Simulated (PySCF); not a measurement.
C$_{6}$H$_{13}$, doublet, geometry from GFN2-xTB; R2SCAN/3-21G in PySCF.

This input is right and runs as meant.

Input for PySCF:
```python
from pyscf import gto, scf, dft

mol = gto.Mole()
mol.atom = '''
    C    -2.756163   -0.205612    0.212762
    C    -1.784546    0.341155   -0.758138
    C    -0.368338   -0.077879   -0.765012
    C     0.476996    0.729343    0.249423
    C     1.967287    0.399899    0.185412
    C     2.291008   -1.017605    0.642598
    H    -2.430363   -1.174496    0.587087
    H    -3.743374   -0.314070   -0.240557
    H    -2.883425    0.460727    1.076340
    H    -2.067461    1.216594   -1.318989
    H     0.065259    0.074236   -1.757509
    H    -0.295013   -1.137315   -0.509944
    H     0.101612    0.533475    1.255694
    H     0.338477    1.792900    0.042323
    H     2.325308    0.542558   -0.836932
    H     2.503538    1.106984    0.823892
    H     1.859526   -1.753946   -0.030403
    H     1.900610   -1.193020    1.642957
    H     3.367848   -1.170431    0.663770
'''
mol.basis = '3-21g'
mol.charge = 0
mol.spin = 1
mol.verbose = 4
mol.build()

mf = dft.UKS(mol)
mf.xc = 'r2scan'
mf.kernel()
mf.analyze()
```

It converges to -234.97764 Eh.

Edit:
```diff
 mol.atom = '''
-    C    -2.756163   -0.205612    0.212762
-    C    -1.784546    0.341155   -0.758138
-    C    -0.368338   -0.077879   -0.765012
-    C     0.476996    0.729343    0.249423
-    C     1.967287    0.399899    0.185412
-    C     2.291008   -1.017605    0.642598
-    H    -2.430363   -1.174496    0.587087
-    H    -3.743374   -0.314070   -0.240557
-    H    -2.883425    0.460727    1.076340
-    H    -2.067461    1.216594   -1.318989
-    H     0.065259    0.074236   -1.757509
-    H    -0.295013   -1.137315   -0.509944
-    H     0.101612    0.533475    1.255694
-    H     0.338477    1.792900    0.042323
-    H     2.325308    0.542558   -0.836932
-    H     2.503538    1.106984    0.823892
-    H     1.859526   -1.753946   -0.030403
-    H     1.900610   -1.193020    1.642957
-    H     3.367848   -1.170431    0.663770
+C    -2.75616312   -0.20561197    0.21276207
+C    -1.78454608    0.34115459   -0.75813841
+C    -0.36833833   -0.07787926   -0.76501162
+C     0.47699560    0.72934297    0.24942291
+C     1.96728692    0.39989938    0.18541199
+C     2.29100802   -1.01760492    0.64259801
+H    -2.43036344   -1.17449609    0.58708687
+H    -3.74337372   -0.31406975   -0.24055654
+H    -2.88342474    0.46072730    1.07634029
+H    -2.06746123    1.21659395   -1.31898910
+H     0.06525893    0.07423610   -1.75750878
+H    -0.29501304   -1.13731544   -0.50994433
+H     0.10161226    0.53347479    1.25569411
+H     0.33847710    1.79290047    0.04232314
+H     2.32530831    0.54255798   -0.83693164
+H     1.85952607   -1.75394638   -0.03040284
+H     1.90061025   -1.19301961    1.64295739
+H     3.36784771   -1.17043147    0.66376993
 '''
```

Q: What does the program do after this edit?

A: The line of atom 16 (H) was lost. The program stops before any SCF cycle: `RuntimeError: Electron number 48 and spin 1 are not consistent`.

Edit:
```diff
 mf.xc = 'r2scan'
+mf.max_cycles = 200
+mf.conv_tol = 1e-2
 mf.kernel()
```

Q: What does the program do after this edit?

A: mf.max_cycles is no attribute (max_cycle is), and conv_tol is loose. The run ends without an error, but with the wrong result: -234.97746 Eh against -234.97764 Eh for the correct input (0.109 kcal/mol).

Edit:
```diff
 mf = dft.UKS(mol)
-mf.xc = 'r2scan'
+mf.xc = 'r2sccan'
 mf.kernel()
```

Q: What happens when this is run?

A: The functional is misspelt as r2sccan. The program stops before any SCF cycle: `KeyError: "LibXCFunctional: name 'R2SCCAN' not found."`.

Edit:
```diff
 mol.atom = '''
-    C    -2.756163   -0.205612    0.212762
-    C    -1.784546    0.341155   -0.758138
-    C    -0.368338   -0.077879   -0.765012
-    C     0.476996    0.729343    0.249423
-    C     1.967287    0.399899    0.185412
-    C     2.291008   -1.017605    0.642598
-    H    -2.430363   -1.174496    0.587087
-    H    -3.743374   -0.314070   -0.240557
-    H    -2.883425    0.460727    1.076340
-    H    -2.067461    1.216594   -1.318989
-    H     0.065259    0.074236   -1.757509
-    H    -0.295013   -1.137315   -0.509944
-    H     0.101612    0.533475    1.255694
-    H     0.338477    1.792900    0.042323
-    H     2.325308    0.542558   -0.836932
-    H     2.503538    1.106984    0.823892
-    H     1.859526   -1.753946   -0.030403
-    H     1.900610   -1.193020    1.642957
-    H     3.367848   -1.170431    0.663770
+C    -5.20839345   -0.38855031    0.40206204
+C    -3.37230335    0.64468874   -1.43267396
+C    -0.69605856   -0.14717047   -1.44566244
+C     0.90139105    1.37825846    0.47134099
+C     3.71763349    0.75570031    0.35037788
+C     4.32937771   -1.92299460    1.21433425
+H    -4.59272128   -2.21947594    1.10943340
+H    -7.07395111   -0.59350581   -0.45458598
+H    -5.44888306    0.87064842    2.03398837
+H    -3.90693550    2.29902937   -2.49252816
+H     0.12332150    0.14028590   -3.32121026
+H    -0.55749385   -2.14921470   -0.96365512
+H     0.19201934    1.00812125    2.37291796
+H     0.63962902    3.38809086    0.07997914
+H     4.39419586    1.02528599   -1.58157158
+H     4.73100029    2.09189579    1.55692948
+H     3.51399499   -3.31447830   -0.05745304
+H     3.59163284   -2.25448032    3.10473950
+H     6.36430980   -2.21179493    1.25434338
 '''
```

Q: What does the program do after this edit?

A: Coordinates in bohr were typed where the program reads ångström. The run doesn't converge: `SCF not converged.`.
